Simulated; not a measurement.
Q: These are the eigenvalues of the occupied orbitals of an atom or ion with whole-number occupations (eV). Method: Dirac Kohn-Sham, BLYP, spin-unpolarised, spherical densities, finite nucleus; Fermi nuclear charge, rms radius of each element as measured or else 0.836 A^(1/3) + 0.57 fm; computed with a radial shooting solver on a logarithmic mesh with Libxc functionals.

| orbital | eigenvalue |
|---|---|
| 1s1/2 | -135247.2 |
| 2s1/2 | -25993.00 |
| 2p1/2 | -25160.36 |
| 2p3/2 | -19893.91 |
| 3s1/2 | -6791.386 |
| 3p1/2 | -6402.960 |
| 3p3/2 | -5169.537 |
| 3d3/2 | -4554.242 |
| 3d5/2 | -4313.637 |
| 4s1/2 | -1889.168 |
| 4p1/2 | -1709.068 |
| 4p3/2 | -1377.032 |
| 4d3/2 | -1091.124 |
| 4d5/2 | -1031.510 |
| 4f5/2 | -655.0813 |
| 4f7/2 | -638.7203 |
| 5s1/2 | -530.4010 |
| 5p1/2 | -456.4992 |
| 5p3/2 | -370.6829 |
| 5d3/2 | -261.1407 |
| 5d5/2 | -247.9709 |
| 6s1/2 | -168.8348 |
| 6p1/2 | -143.5906 |
| 5f5/2 | -124.7302 |
| 6p3/2 | -124.3117 |

Which element is it, and in what charge state? The configuration may be excited. Open shells, if any, fill j = l - 1/2 first.

A: Z = 98, californium, charge +8: Cf8+ in [Rn] 5f4. The list shows which subshells hold electrons but not how many an open one holds; the 1s level, -4970.2 hartree, gives Z - s = 99.7 by -(Z - s)^2/2, which with screening and relativity narrows Z to a few neighbours, and the depths of the outer levels then fix element, charge and occupations together.

Timing: the run behind this took 0.2 s (wall time) on one thread (processor not recorded).
